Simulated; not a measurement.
Computed with an electronic-structure code on PBE0-D4/def2-TZVP structures; ΔE is electronic, products minus reactants. CBS: MP2 limit from def2 TZ/QZ plus the TZ coupled-cluster correction, frozen cores. Functionals use def2-TZVPP. B3LYP here is the variant with VWN-RPA as its local correlation; programs differ in this. HSE06 is defined as in plane-wave codes. For Br, Mg outer-core shells are correlated without core-valence functions, which leaves a few kJ/mol of doubt a bond. Scalar relativity is left out up to krypton. Each species was taken in one conformer, which may not be the lowest.

Reaction (substitution at a C–O bond): `C[O][Mg][Br]` + `N=C(O)Cl` → `C/N=C(/O)Cl` + `[OH][Mg][Br]`

`C[O][Mg][Br]`:

```xyz
7

C    -0.426   -1.145    0.258
O     0.044    0.118   -0.027
Mg    0.641    1.722   -0.388
Br    1.435    3.855   -0.868
H    -0.028   -1.521    1.211
H    -1.522   -1.161    0.335
H    -0.144   -1.867   -0.521
```

`N=C(O)Cl`:

Cartesian coordinates in Å:
```
N -0.222 -0.485 0.946
C 0.046 -0.037 -0.190
O 0.100 1.260 -0.477
Cl 0.400 -0.969 -1.612
H -0.219 -1.496 0.987
H -0.105 1.726 0.347
```

`C/N=C(/O)Cl`:

Cartesian coordinates in Å:
```
C -0.804 -0.435 -0.988
N 0.322 -0.454 -0.101
C 0.537 0.419 0.761
O 1.585 0.400 1.587
Cl -0.433 1.827 1.096
H -1.388 -1.347 -0.845
H -0.446 -0.442 -2.021
H -1.458 0.430 -0.846
H 2.084 -0.397 1.357
```

`[OH][Mg][Br]`:

```xyz
4

O     0.781    0.916   -0.232
Mg   -0.369   -0.357    0.114
Br   -1.939   -2.007    0.590
H     1.526    1.448   -0.472
```

**Question.** Is it downhill or uphill in electronic energy at CCSD(T)/CBS, and by how much? (An estimate is asked.)

**Answer.** The program gave: Downhill: ΔE = -35.6 kJ/mol.

**Question.** What do these levels give: LDA (SPW92), revPBE-D4, B3LYP-D4, BHLYP-D4, ωB97M-V, revPBE, BLYP, r2SCAN, B3LYP, HSE06, RPA@PBE/def2-TZVPP, SCS-MP2/def2-TZVPP? (Best estimate.)

**Answer.** Computed: LDA (SPW92) -40.9, revPBE-D4 -36.0, B3LYP-D4 -32.0, BHLYP-D4 -30.0, ωB97M-V -32.6, revPBE -29.4, BLYP -27.4, r2SCAN -32.9, B3LYP -28.1, HSE06 -32.3, RPA@PBE/def2-TZVPP -27.0, SCS-MP2/def2-TZVPP -34.4 kJ/mol.

Largest T1 diagnostic among the species: 0.013.

At CCSD(T), def2-SVP lies +11.2 kJ/mol from the extrapolated value and def2-TZVPP +2.2 kJ/mol. Leaving LDA and LC-ωPBE aside and taking each functional with its dispersion term where it has one, the values spread over 6.0 kJ/mol, from revPBE-D4 to BHLYP-D4. LDA lies −8.0 kJ/mol from PBE without D4. The D4 term adds −3.9 kJ/mol with B3LYP and −2.2 kJ/mol with PBE0; it sums over pairs of atoms, weighted by their polarisabilities, and B3LYP, whose exchange is more repulsive, gets the larger term.

Wall-clock times of runs on species here (4 to 9 atoms): revPBE-D4/def2-TZVPP single point (4 runs), 1.8 to 3 s each; PBE-D4/def2-TZVPP single point (4 runs), 1.8 to 3.7 s each; PBE0-D4/def2-TZVPP single point (4 runs), 2 to 4.3 s each; B97M-V/def2-TZVPP single point (4 runs), 6 to 13 s each; PBE0-D4/def2-TZVP relaxation (4 runs), 20 to 44 s each; PBE0-D4/def2-TZVP vibrational analysis (4 runs), 49 s to 3.1 min each. They ran on 2 threads of Arm Neoverse V1 or Arm Neoverse V2 (where recorded). Some hosts were shared, so the times are rough. The program was a development build.
